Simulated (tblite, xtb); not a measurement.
C3H12AsIn, triplet, at the geometry of the source list (GFN-xTB shapes and energies of metal compounds can be far from the true ones) (a higher spin typed on purpose: for a closed-shell molecule this is an excited state). Base run: GFN1-xTB (xtb).

Geometry (Å):
```xyz
17

In     0.0680     0.4376     0.8077
C      2.2920     0.4770     0.6050
H      2.7057    -0.5121     0.7999
H      2.7494     1.1871     1.2931
H      2.5479     0.7720    -0.4121
C     -0.9501    -1.2588     1.8505
H     -1.3348    -1.9396     1.0929
H     -1.7844    -0.9146     2.4610
H     -0.2529    -1.8035     2.4847
C     -1.1500     2.1077    -0.0472
H     -1.9794     2.3791     0.6056
H     -1.5573     1.7767    -1.0021
H     -0.5367     2.9909    -0.2190
As    -0.1472    -1.1286    -1.9938
H      0.7423    -2.2115    -2.5225
H     -0.0777    -0.4557    -3.3297
H     -1.3348    -1.9036    -2.4738
```
Charge 0, spin multiplicity 3.
All else is at xtb's defaults.
Base energy -16.48171 Eh.

Programs used: tblite, xtb; a row that names a program was run with it.

The base run was repeated with changes; each row names its change, and settings that it needs were set with it.

```tsv
change	ΔE vs base (kcal/mol)	dipole (D)	G_solv (kcal/mol)	SCF cycles
base	0.000	0.44	-	19
acc = 0.1	0.000	0.44	-	20
program = tblite; method = gfn1; option = --grad	0.003	-	-	-
etemp = 5000	-22.26	0.64	-	14
program = tblite; method = gfn1; option = --spin-polarized	-7.36	-	-	-
gbsa = water	-0.040	0.71	-0.15	18
alpb = toluene	-7.17	0.54	-7.18	18
acc = 1000	0.002	0.44	-	13
program = tblite; method = gfn1; option = (--efield, 0,0,0.1)	0.033	-	-	-
file = coord	0.000	0.44	-	19
```

ALPB and GBSA are two models with their own fitted parameters for each solvent, which aren't always the measured dielectric constant.
